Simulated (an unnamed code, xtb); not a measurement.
One start relaxed at several levels (xtb for GFN2-xTB, else the unnamed code in def2-TZVP; the unnamed code runs restricted): ClH5O2Si2 (intended: SMILES O[Si](O)([SiH3])Cl), H8 moved onto Si2.

```xyz
10

O      0.9153    -0.0168     1.6145
Si     0.0749    -0.6106     0.2409
O     -1.4291    -1.2765     0.7327
Si    -0.2807     1.0624    -1.1969
Cl     1.2257    -2.0910    -0.6907
H      0.3001     0.6459     2.0185
H     -1.8394    -1.6150    -0.1027
H      1.1062     0.1709    -0.4567
H      1.0104     1.6254    -1.6182
H     -1.0836     2.1053    -0.5416
```
Charge 0, spin multiplicity 1.

Bonds are judged by distance (1.2 times the sum of covalent radii, 1.32 for bridging hydrogen, 1.5 where pieces are held stiffly; atoms across a flat four-ring of two O, N, S or halogen bridges, and doubly bridged s-block atoms, are not joined).

| level | first stationary point | lowering from it (kcal/mol) | final structure | point group | Cl–Si bonds (Å) | O–Si bonds (Å) | Si–Si bonds (Å) | lowest mode (cm⁻¹) | rough cost (core-s, shared machine) |
|---|---|---|---|---|---|---|---|---|---|
| GFN2-xTB | minimum of the loosely bound pieces | 0.0 | complex of ClH3O2Si + H2Si (closest contact H···H 1.8 Å), O[SiH](O)Cl.[SiH2] | C1 | 2.003 | 1.602 to 1.645 | - | 39 | - |
| PBE | minimum | 0.0 | same bonds | C1 | 2.093 | 1.646 to 1.658 | 2.343 | 95 | 500 |
| PBE0 | minimum | 0.0 | same bonds | C1 | 2.074 | 1.627 to 1.638 | 2.333 | 97 | 700 |

GFN2-xTB: Another start of this set ends 37.6 kcal/mol lower at this level (ClHO2Si + H4Si, closest contact Si···H 2.98 Å; C1).
GFN2-xTB: Distances between the pieces and their soft modes are only loosely converged.
PBE0: Another start of this set ends 22.8 kcal/mol lower at this level (O[Si@@H](Cl)O[SiH3]; C1).
